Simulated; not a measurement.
Reactions of H₄S₂Si, SMILES `[SiH3]SS`.

Program: an electronic-structure code. Geometries: PBE0-D4/def2-TZVP. ΔE: electronic, gas phase. CCSD(T)/CBS is the MP2 limit (def2-TZVPP, def2-QZVPP) plus CCSD(T) − MP2 in def2-TZVPP, frozen cores. This one scheme is used for every species. Functionals use def2-TZVPP. B3LYP here is the variant with VWN-RPA as its local correlation; programs differ in this. def2 core potentials past Kr. For Cd, Ge, In, Se outer-core shells are correlated without core-valence functions, which leaves a few kJ/mol of doubt a bond. Scalar relativity is left out up to krypton. Each species was taken in one conformer, which may not be the lowest.

| reaction | CCSD(T)/CBS(def2) (kJ/mol) |
| --- | --- |
| `[SiH3]SS` + `[GeH3][SeH]` → `[SiH3][Se][GeH3]` + `SS` | -11 |
| `[SiH3]SS` + H₂ → SiH₄ + `SS` | 37 |
| `[SiH3]SS` + `[OH][In]([Cl])[Cl]` → `[SiH3][O][In]([Cl])[Cl]` + `SS` | -43 |
| `[SiH3]SS` + `CC(C)S` → `CC(C)S[SiH3]` + `SS` | 1 |
| `[SiH3]SS` + `[GeH3][SiH2][GeH2][SiH2][GeH3]` → `[SiH3][GeH2][SiH2][GeH2][SiH2][GeH3]` + `SS` | ? |
| `[SiH3]SS` + `[OH][Cd][Cl]` → `[SiH3][O][Cd][Cl]` + `SS` | ? |

(1) Fill in the missing values. (An estimate is asked.)

Largest T1 diagnostic: 0.015, for `[OH][Cd][Cl]`.

Results:

(1) Computed: `[SiH3]SS` + `[GeH3][SiH2][GeH2][SiH2][GeH3]` → `[SiH3][GeH2][SiH2][GeH2][SiH2][GeH3]` + `SS`: +30.4 kJ/mol; `[SiH3]SS` + `[OH][Cd][Cl]` → `[SiH3][O][Cd][Cl]` + `SS`: -47.9 kJ/mol.

Wall-clock times of runs on species here (2 to 20 atoms): PBE0-D4/def2-TZVPP single point (14 runs), 0.05 to 4.2 s each on 2 to 6 threads, plus one NVIDIA H100 GPU for 3 of the runs; PBE0-D4/def2-TZVP vibrational analysis (11 runs), 0.15 s to 2.5 min each on 2 to 4 threads. They ran on various AMD EPYC, Arm Neoverse and Intel Xeon processors (where recorded). Some hosts and some GPUs were shared, and the program was a development build.
